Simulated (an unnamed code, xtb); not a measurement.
**Two isomers of C7H6S2**

Structure I: `C#Cc1csc(S)c1C`, a singlet. Structure II: `C=Cc1cc(=S)ccs1`, a singlet. Both are isolated molecules in the gas phase, relaxed with r2SCAN-D4/def2-SVP; the shapes shown needn't be the lowest conformers.

I (Å):

```xyz
15

C    -1.6543   -0.7934   -0.8605
C    -1.2171   -0.5577    0.2522
C    -0.7041   -0.2494    1.5402
C    -0.5272   -1.1830    2.5516
C     0.1437    1.1104    3.2407
C    -0.3119    1.0835    1.9340
C    -0.4075    2.2604    1.0215
S     0.1139   -0.4755    3.9698
S     0.8086    2.4798    4.1253
H    -2.0404   -1.0114   -1.8389
H    -0.7521   -2.2485    2.5040
H    -0.3213    2.8410    4.7841
H    -1.4461    2.4048    0.6816
H    -0.0644    3.1746    1.5246
H     0.2013    2.1013    0.1165
```

II (Å):

```xyz
15

C    -0.4832   -2.2539    1.2437
C     0.1243   -1.1701    1.7577
C    -0.3590    0.2057    1.7107
C     0.3609    1.2273    2.2796
C     0.0156    2.6275    2.3145
C    -1.2257    3.0265    1.6854
C    -2.0871    2.1783    1.0653
S     1.0139    3.7423    3.0543
S    -1.8880    0.4713    0.8980
H    -1.4419   -2.1954    0.7185
H    -0.0292   -3.2433    1.3368
H     1.0844   -1.2846    2.2745
H     1.3057    0.9593    2.7646
H    -1.4744    4.0913    1.7199
H    -3.0129    2.5390    0.6062
```

Runs give these differences E(II) − E(I): GFN2-xTB −11.1 kcal/mol; HF/STO-3G +9.6 kcal/mol (at GFN2-xTB geometries); r2SCAN-D4/def2-SVP//GFN2-xTB −22.9 kcal/mol.

Q: Estimate E(II) − E(I) at the level CCSD(T)/def2-SVP + ΔMP2/def2-TZVPP.

A: Calculated at CCSD(T)/def2-SVP + ΔMP2/def2-TZVPP: E(II) − E(I) = −14.0 kcal/mol, so structure II lies lower.

Level by level:

```json
{"level": "GFN2-xTB", "geometry": "GFN2-xTB", "E(II) − E(I) (kcal/mol)": "−11.1", "departure from the last row (kcal/mol)": "+2.9", "job, with rough time for the two": "optimisation"}
{"level": "HF/STO-3G", "geometry": "GFN2-xTB", "E(II) − E(I) (kcal/mol)": "+9.6", "departure from the last row (kcal/mol)": "+23.6", "job, with rough time for the two": "single point, 0.64 s"}
{"level": "r2SCAN-D4/def2-SVP//GFN2-xTB", "geometry": "GFN2-xTB", "E(II) − E(I) (kcal/mol)": "−22.9", "departure from the last row (kcal/mol)": "−8.9", "job, with rough time for the two": "single point, 5.7 s"}
{"level": "r2SCAN-D4/def2-SVP", "geometry": "r2SCAN-D4/def2-SVP", "E(II) − E(I) (kcal/mol)": "−21.0", "departure from the last row (kcal/mol)": "−7.0", "job, with rough time for the two": "optimisation, 2.1 min"}
{"level": "HF/def2-SVP", "geometry": "r2SCAN-D4/def2-SVP", "E(II) − E(I) (kcal/mol)": "−15.5", "departure from the last row (kcal/mol)": "−1.5", "job, with rough time for the two": "part of the CCSD(T) run"}
{"level": "MP2/def2-SVP", "geometry": "r2SCAN-D4/def2-SVP", "E(II) − E(I) (kcal/mol)": "−8.4", "departure from the last row (kcal/mol)": "+5.6", "job, with rough time for the two": "part of the CCSD(T) run"}
{"level": "CCSD(T)/def2-SVP", "geometry": "r2SCAN-D4/def2-SVP", "E(II) − E(I) (kcal/mol)": "−13.9", "departure from the last row (kcal/mol)": "+0.1", "job, with rough time for the two": "single point"}
{"level": "CCSD(T)/def2-SVP + ΔMP2/def2-TZVPP", "geometry": "r2SCAN-D4/def2-SVP", "E(II) − E(I) (kcal/mol)": "−14.0", "departure from the last row (kcal/mol)": "", "job, with rough time for the two": "single point, 2.8 min"}
```

As drawn, II has 3 C=C, 1 C–C, 1 C=S, 1 C–S, 1 C–H in place of 1 C≡C, 3 C∷C, 2 C∷S, 1 S–H (∷ is an aromatic bond). Structure I has a 5-membered ring (with an aromatic ring), II a 6-membered ring.

HF/STO-3G puts the two in the other order. The largest departure from CCSD(T)/def2-SVP + ΔMP2/def2-TZVPP is that of HF/STO-3G, 23.6 kcal/mol. The last row adds to CCSD(T) the change of the MP2 difference between the two basis sets, here −0.1 kcal/mol.

With thermal terms from frequencies at re-optimised GFN2-xTB minima (ideal gas, soft modes damped towards free rotors, one conformer each, 298.15 K, 1 atm): on the last row, ΔE + ΔZPE = −11.0, ΔH = −12.0, ΔG = −10.1 kcal/mol.

The correlated steps freeze 17 core orbitals. Run with the unnamed code, xtb 6.7.1; the last row on 4 threads of Arm Neoverse V1 on a shared host.

Wall time of the runs with 15 atoms in the input: unnamed code (10 runs), 0.32 s to 1.8 min each. They ran on 4 threads of Arm Neoverse V1. Each time covers all that its run computed. The machines were shared, and the unnamed code was a development build.
